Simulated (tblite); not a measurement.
C4H5ClOSi.
SMILES with atom numbers: `[O:1]=[C:2]=[C:3]([Cl:4])/[CH:5]=[CH:6]/[SiH3:7]` (hydrogens: H8 on C5; H9 on C6; H10, H11, H12 on Si7)

Computed with GFN2-xTB (tblite), gas phase: L-BFGS steps from a force-field or distance-geometry start until the largest atomic force falls under 0.01 eV/Å.

At the end of the run (lengths in Å): C3–Cl4 1.757, C6–Si7 1.876, Si7–H11 1.465, O1=C2 1.161, Si7–H12 1.465, C5–H8 1.082, Si7–H10 1.463, C2–C3–C5 125.1°, C2–C3–Cl4 114.6°, C3–C5–C6 125.3°, C5–C6–Si7 124.3°, C2–C3–C5–C6 180°, C3–C5–C6–Si7 180°.

Task: These geometries were met on the way; a selection of coordinates is given. Order them by energy above the end point, lowest first.
A. C3–Cl4 1.746, C6–Si7 1.879, Si7–H11 1.471, O1=C2 1.164, Si7–H12 1.470, C5–H8 1.084, Si7–H10 1.462, C2–C3–C5 123.5°, C2–C3–Cl4 115.2°, C3–C5–C6 126.7°, C5–C6–Si7 125.0°, C2–C3–C5–C6 180°, C3–C5–C6–Si7 180°
B. C3–Cl4 1.755, C6–Si7 1.877, Si7–H11 1.467, O1=C2 1.161, Si7–H12 1.467, C5–H8 1.081, Si7–H10 1.466, C2–C3–C5 123.8°, C2–C3–Cl4 115.2°, C3–C5–C6 126.0°, C5–C6–Si7 123.9°, C2–C3–C5–C6 180°, C3–C5–C6–Si7 180°
C. C3–Cl4 1.757, C6–Si7 1.878, Si7–H11 1.463, O1=C2 1.163, Si7–H12 1.463, C5–H8 1.082, Si7–H10 1.462, C2–C3–C5 124.1°, C2–C3–Cl4 115.1°, C3–C5–C6 126.9°, C5–C6–Si7 124.4°, C2–C3–C5–C6 180°, C3–C5–C6–Si7 180°
D. C3–Cl4 1.757, C6–Si7 1.871, Si7–H11 1.465, O1=C2 1.160, Si7–H12 1.466, C5–H8 1.083, Si7–H10 1.460, C2–C3–C5 123.9°, C2–C3–Cl4 115.1°, C3–C5–C6 127.1°, C5–C6–Si7 125.1°, C2–C3–C5–C6 180°, C3–C5–C6–Si7 180°
E. C3–Cl4 1.705, C6–Si7 1.833, Si7–H11 1.489, O1=C2 1.183, Si7–H12 1.482, C5–H8 1.097, Si7–H10 1.475, C2–C3–C5 121.8°, C2–C3–Cl4 116.5°, C3–C5–C6 127.1°, C5–C6–Si7 126.0°, C2–C3–C5–C6 180°, C3–C5–C6–Si7 180°

Result: B (0.002 eV), C (0.005 eV), D (0.014 eV), A (0.025 eV), E (0.113 eV).

```csv
step,E above end (eV),"rms distance from the end, all atoms (Å)",largest force (eV/Å),rms shift of all bonds from the end (Å)
11,0.002,0.026,0.077,0.001
7,0.005,0.030,0.150,0.002
4,0.014,0.038,0.286,0.002
2,0.025,0.041,0.581,0.005
0,0.113,0.046,2.791,0.024
```

Rows stand in the order of the answer.

Time and hardware: the GFN2-xTB geometry optimisation behind this (12 atoms in its input) needed 0.24 s on one thread of AMD EPYC 7R43, with a peak memory of 0.18 GiB. The host was shared, so the time is rough.
